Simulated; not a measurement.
Input (PBE-QIDH/def2-TZVPD):

Input:
```yaml
crystal:
  periodic: [false, false, false]
  atoms:
    - {symbol: C, position_ang: [-2.37947966, 0.62039422, 0.47867800]}
    - {symbol: C, position_ang: [-1.04680415, 0.22331405, 0.04667437]}
    - {symbol: C, position_ang: [0.03519302, 0.37051156, 1.10161967]}
    - {symbol: C, position_ang: [1.42988444, -0.01733315, 0.65585634]}
    - {symbol: Cl, position_ang: [2.02579702, 1.04823905, -0.68027822]}
    - {symbol: Cl, position_ang: [-1.14802285, -1.60461947, -0.44972021]}
    - {symbol: H, position_ang: [-3.14188016, 0.85250001, -0.25027647]}
    - {symbol: H, position_ang: [-2.67357616, 0.50256658, 1.51299921]}
    - {symbol: H, position_ang: [-0.75439638, 0.68977148, -0.88969999]}
    - {symbol: H, position_ang: [-0.22742377, -0.24091218, 1.96995819]}
    - {symbol: H, position_ang: [0.03764626, 1.41441437, 1.42710545]}
    - {symbol: H, position_ang: [1.46240865, -1.03333443, 0.27408625]}
    - {symbol: H, position_ang: [2.14229847, 0.09214127, 1.46883021]}
basis:
  gaussian:
    orbitals: def2-TZVPD
hamiltonian:
  xc: {name: PBE-QIDH}
magnetization: {spin_polarized: true, initial_magnetization: 1}
correlation: {electrons: outside_noble_gas}
```

End of the output:

```
integrals: 0.95 GiB planned
2014 factors; integrals over basis functions are off by at most 8.9e-4 eV
0.44 GiB of the device are held for the grids
1.84 GiB of device memory are held for the factors and their scratch space
mean field: 3.35 GiB planned
mean field evaluation 1: about -29276.0213 eV, gradient 2.4e1 eV
mean field evaluation 2: about -29276.0921 eV, gradient 2.4e1 eV
mean field evaluation 4: about -29279.2602 eV, gradient 3.5e0 eV
mean field evaluation 8: about -29279.3522 eV, gradient 2.0e-1 eV
mean field evaluation 16: about -29279.3529 eV, gradient 7.1e-4 eV
mean field -29279.35289635 eV, -1075.9963726826 hartree, gradient 6.8e-6 eV, S^2 0.763110; 0 other end points of the search recorded, 0 dependent functions left out
14 core orbitals not correlated
reference -29279.35291952 eV, -1075.9963735341 hartree; 19, 18 occupied and 270, 271 virtual orbitals, 2014 factors
second order -31.39230614 eV of doubles, -0.00000000 eV of singles
Total energy: -29289.81702157 eV, -1076.3809221915 hartree
```
